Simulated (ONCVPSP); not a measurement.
**Logarithmic derivatives: La, ONCV**

* Element: La (Z = 57)
* Generator: ONCVPSP 4.0.1
* Type: optimised norm-conserving Vanderbilt (ONCV)
* Functional: PBE
* Relativity: scalar-relativistic
* Frozen core: [Kr] 4d10
* Valence charge: 11
* Reference configuration: 5s2 5p6 5d1 (charge +2)
* Partial waves: 5s: rc 2.70 bohr, ncon 5, nbas 8, qcut 5.7 1/bohr, 1 projector; 5p: rc 1.70 bohr, ncon 4, nbas 8, qcut 5.7 1/bohr, 2 projectors, debl 2.1 Ha; 5d: rc 3.75 bohr, ncon 3, nbas 8, qcut 3.4 1/bohr, 1 projector; f scattering state at 0.42 Ha: rc 3.70 bohr, ncon 4, nbas 7, qcut 2.9 1/bohr, 2 projectors, debl 3.3 Ha
* Local potential: polynomial inside 1.50 bohr (lpopt 5, dvloc0 0 Ha)
* Core correction: polynomial model core, fcfact 0.7

In the f channel the program set the typed energies aside and used -0.624, 2.676 Ha.

The phase is arctan(r·R′/R) of the radial function R(r), unwrapped; energies in Ha, scanned from -3 to 5 Ha. A pole is an energy at which the radial function vanishes at the test radius. The pseudo phase is shifted by a multiple of π to meet the all-electron one at the reference energy, and phase errors are pseudo minus all-electron; the curves can meet again beyond the range given. Levels narrower than the energy grid can be missing from the lists of poles. Where the grid stepped over a known ghost or core level, its pole and its step of π were put in at the level’s energy.

```tsv
channel	radius (bohr)	reference energy (Ha)	poles, all-electron	poles, pseudo	unbroken range about the reference energy with phases within 0.05 rad	phase error 1 Ha above the reference energy (rad)
s	2.74	-1.89	-1.79, 1.66	-1.95, -1.78, 1.62	-1.9 to -0.6	+0.020
p	1.73	-1.28	1.29	1.29	below 3.7	-0.000
d	3.81	-0.54	-0.42, 1.16, 3.65	-0.42, 1.41, 3.05	below -0.1	+0.112
f	3.76	-0.62	-0.61, 0.55, 2.31, 4.88	-0.61, 2.17, 3.82	-0.6 to -0.6	+0.766
```

Note: ghosts flagged at negative energy: s at -53.1 eV; GHOST(+) flagged for f at 227.4 eV. A true bound ghost makes a file unfit for plane-wave use.

Phases in the d channel:

```tsv
E (Ha)	all-electron	pseudo
-2.98	1.438	1.438
-2.54	1.423	1.423
-2.10	1.400	1.401
-1.66	1.364	1.364
-1.22	1.289	1.290
-0.78	0.893	0.898
-0.34	-1.673	-1.668
0.10	-2.647	-2.428
0.54	-4.473	-4.390
0.98	-4.669	-4.624
1.42	-4.771	-4.714
1.86	-4.942	-4.793
2.30	-7.066	-5.006
2.74	-7.707	-7.654
3.18	-7.801	-7.916
3.62	-7.851	-9.953
4.06	-7.895	-10.865
4.50	-7.964	-10.944
4.94	-8.242	-10.984
```

Time and hardware: the ONCVPSP run behind this took 3.7 s on one thread (processor not recorded).
